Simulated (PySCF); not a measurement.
**[Ac(S2)]+ at several levels of theory**

Computed with PySCF 2.14.0 (density fitting, no spin-orbit coupling) at the geometry relaxed with BP86:

```xyz
3
[Ac(S2)]+ (singlet)
Ac    0.0000    0.0000   -0.3947
S     1.0983    0.0000    1.9842
S    -1.0983    0.0000    1.9842
```

```tsv
level	basis	state	HOMO (eV)	gap (eV)	charge on Ac1 (e)	population of f-type functions on Ac1 (core shells left out)	dipole about the centre of mass (D)	largest force component (eV/Å)
BP86	Ac Stuttgart RSC 1997 with ECP60, S def2-SVP	singlet	-9.50	1.73	1.04	0.30	7.87	0.01
PBE	the same	singlet	-9.41	1.59	1.04	0.30	7.83	0.13
BLYP	the same	singlet	-9.21	1.40	0.99	0.30	7.68	0.49
revPBE	the same	singlet	-9.37	1.63	1.06	0.30	7.93	0.07
BP86	Ac Stuttgart RSC 1997 with ECP60, S def2-TZVP	singlet	-9.40	1.68	1.20	0.26	7.60	0.52
BP86	Ac cc-pVDZ-X2C, S x2c-SVPall	singlet	-9.40	1.68	1.09	0.24	7.82	0.10
```

Charges are Mulliken's, which hang on the basis. The relaxation used the grid (50, 194), these runs (75, 302) or, all-electron (x2c bases, spin-free X2C Hamiltonian), (99, 590).

(1) What does CAM-B3LYP with Ac Stuttgart RSC 1997 with ECP60, S def2-SVP give here?

Results:

(1) state singlet, HOMO (eV) -11.42, gap (eV) 4.97, charge on Ac1 (e) 1.13, population of f-type functions on Ac1 (core shells left out) 0.31, dipole about the centre of mass (D) 9.16, largest force component (eV/Å) 0.34. Time: 6.2 s on 2 threads of AMD EPYC 9R45 96-Core Processor (Zen 5) (shared host), from an already converged density.
